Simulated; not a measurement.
Reactions of C₃H₅N (`CCC#N`).

Isolated molecules relaxed with PBE0-D4/def2-TZVP; ΔE leaves out vibrations. CBS: MP2 limit from def2 TZ/QZ plus the TZ coupled-cluster correction, frozen cores. This one scheme is used for every species. DFT in def2-TZVPP. For Se outer-core shells are correlated without core-valence functions, which leaves a few kJ/mol of doubt a bond. Scalar relativity is left out up to krypton. Each species was taken in one conformer, which may not be the lowest.

```tsv
reaction	CCSD(T)/CBS(def2) (kcal/mol)
`CCC#N` + `OC(F)[SeH]` → `COC(F)[SeH]` + acetonitrile	11.9
`CCC#N` + `CNBCl` → `CCN(C)BCl` + `C#N`	11.6
`CCC#N` + `F[SiH](Cl)Cl` → `N#C[Si](F)(Cl)Cl` + ethane	-6.7
`CCC#N` + ethanol → `CCOCC#N` + CH₄	10.3
`CCC#N` + `COC(C)C` → `COC(C)(C)C#N` + ethane	?
`CCC#N` + `C[SeH]` → `C[Se]CC#N` + CH₄	-0.9
`CCC#N` + `O=S1(=O)CC=CC1` → `CC1=CCS(=O)(=O)C1` + acetonitrile	?
`CCC#N` → `C=C=CN`	?
`CCC#N` + CH₃SH → `CCSC` + `C#N`	7.9
```

**Question.** Fill in the missing values. (An estimate is asked.)

**Answer.** The program gave: `CCC#N` + `COC(C)C` → `COC(C)(C)C#N` + ethane: +0.7 kcal/mol; `CCC#N` + `O=S1(=O)CC=CC1` → `CC1=CCS(=O)(=O)C1` + acetonitrile: -4.7 kcal/mol; `CCC#N` → `C=C=CN`: +38.0 kcal/mol.

Largest T1 diagnostic: 0.015, for `O=S1(=O)CC=CC1`.

Wall-clock times of runs on species here: PBE0-D4/def2-TZVP vibrational analysis (17 runs), 1.7 s to 5.5 min each. They ran on 2 to 4 threads of various AMD EPYC, Arm Neoverse and Intel Xeon processors (where recorded), plus one NVIDIA H100 GPU for 2 of the runs. Some shared hosts and GPUs; development build.
